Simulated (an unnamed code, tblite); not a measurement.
Cost and result up the ladder for GaMe2(NH2) (C2H8GaN) (12 atoms). Total charge 0; singlet. Geometry: r2SCAN-D4/def2-SVP.

```
atom    x (Å)    y (Å)    z (Å)
 Ga1   0.1313   0.0002   0.0383
  C2  -0.5972  -1.6970  -0.6305
  H3   0.1353  -2.5164  -0.5639
  H4  -0.9028  -1.5965  -1.6855
  H5  -1.4961  -1.9903  -0.0636
  C6  -0.8460   1.6956   0.2093
  H7  -0.1917   2.5190   0.5355
  H8  -1.6630   1.5969   0.9438
  H9  -1.3100   1.9816  -0.7491
 N10   1.8782   0.0019   0.5480
 H11   2.4881  -0.8084   0.5147
 H12   2.3737   0.8133   0.9029
```

The unnamed code on 4 threads of Intel Xeon on a shared host; xTB runs through tblite. Times are rough, summed over both states, and most runs start from the orbitals of an earlier one. PBE0-D4/def2-TZVP serves as the yardstick here, not as an exact answer. The other state is a triplet.

The xTB rows come from tblite. HOMO above LUMO, or a gap near zero within one spin, warns that the state may not be the lowest or that an electron is smeared out.

xTB has no spin-polarisation term.

| level | functions | wall time | vertical triplet (eV) | difference from PBE0-D4/def2-TZVP (eV) | remarks |
| --- | --- | --- | --- | --- | --- |
| GFN2-xTB | 29 | – | 5.19 | -0.20 | – |
| GFN1-xTB | 37 | – | 6.42 | 1.03 | – |
| PBE-D4/def2-TZVP | 189 | 11 s | 5.13 | -0.26 | gap within one spin near zero (triplet) |
| r2SCAN-D4/def2-TZVP | 189 | 19 s | 5.18 | -0.21 | gap within one spin near zero (triplet) |
| PBE0-D4/def2-TZVP (with forces) | 189 | 35 s | 5.39 | 0.00 | – |
